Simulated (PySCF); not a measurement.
**Computed properties of ClH2Si, SMILES [SiH2]Cl**

ClH2Si, SMILES Cl[SiH2] (connectivity only; charge and spin as stated), charge +1, multiplicity 1. Coordinates come from a B3LYP-D3(BJ)/def2-TZVP optimisation. The spin state was assumed, not searched. The isomer is the one that the SMILES or the coordinates give; other isomers of the formula were not compared. One conformer was computed; it need not be the lowest. All values are computed for the isolated molecule unless a solvent is named; none is compared with measurement here.

**Structure.** The optimised structure has C2v symmetry. All 6 harmonic modes at B3LYP-D3(BJ)/def2-TZVP (PySCF) are real, so it is a minimum.

**Vibrations.** The strongest infrared lines (harmonic, unscaled, degenerate partners summed) lie at 943 cm⁻¹ (103 km/mol, H 94 %), 664 cm⁻¹ (74 km/mol, Si 49 %, Cl 46 %), 695 cm⁻¹ (33 km/mol, H 88 %, Si 12 %). The softest mode is at 623 cm⁻¹ and the zero-point energy is 10.8 kcal/mol.

**Electronic structure.** CAM-B3LYP/def2-TZVPD (PySCF) places the frontier levels at -17.34 and -8.43 eV, a gap of 8.91 eV and a mean polarisability of 32.2 bohr³. PBE/def2-TZVPD (PySCF) at the same geometry gives -14.63 and -10.46 eV, so its gap is 4.74 eV narrower. An orbital gap is neither the optical nor the fundamental gap.

**Excitations.** TDDFT-B3LYP/def2-TZVPD (PySCF) has S1 at 4.63 eV (268 nm, f = 0.000, dark); the most intense of the 10 singlets computed lies at 6.17 eV (f = 0.07). T1 (TDA) is at 4.35 eV. TDDFT-PBE/def2-TZVPD (PySCF) puts S1 at 4.27 eV. No vertical singlet excitation falls in the visible range (under 3.1 eV).

**NMR.** GIAO shifts at PBE0/pcSseg-2 (PySCF) (non-relativistic, atoms alike by connectivity averaged): ¹H at 7.9 ppm against TMS; ²⁹Si at 235.5 ppm against TMS. Without spin–orbit terms, shifts of atoms bonded to Cl or Br come out too high.

**Solvation.** SMD-PBE0/6-31G* (PySCF) gives -62.3 kcal/mol in water, -38.3 kcal/mol in toluene, -62.4 kcal/mol in 2-propanol (1 M in both phases, gas-phase geometry); water and 2-propanol hold the cation equally well within the model's accuracy, and toluene holds it much less.
